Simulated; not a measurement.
Problem. All-electron atom: Ds I in [Rn] 5f14 6d9 7s1 (a chosen configuration; the ground configuration is not known). All-electron calculation, Dirac Kohn-Sham, exchange-only PBE, spin-unpolarised, spherical densities, finite nucleus; open shells fill j = l - 1/2 first; Fermi nuclear charge, rms radius 6.05 fm (estimated from 0.836 A^(1/3) + 0.57 fm). Program: a radial shooting solver on a logarithmic mesh with Libxc functionals.

Spin-orbit splittings of the eigenvalues, e(l+1/2) - e(l-1/2), with zeta = 2 splitting/(2l+1) and mean radii in bohr:

shell  occ.  splitting (eV)  zeta (eV)  <r> j=l-1/2  <r> j=l+1/2
2p        6            9785       6523      0.03253      0.04556
3p        6            2355       1570       0.1021       0.1253
3d       10           411.9      164.8       0.1069       0.1133
4p        6           665.7      443.8       0.2324       0.2750
4d       10           109.6      43.86       0.2666       0.2781
4f       14           32.00      9.143       0.2577       0.2631
5p        6           187.5      125.0       0.4790       0.5640
5d       10           26.82      10.73       0.5996       0.6258
5f       14           5.355      1.530       0.7452       0.7639
6p        6               ?          ?        1.052        1.299
6d        9           2.371     0.9482        1.855        2.069

Estimate the 6p splitting.

Solution. 36.46 eV (zeta = 24.31 eV).

The calculation behind this took 0.25 s of wall time on one thread (processor not recorded).
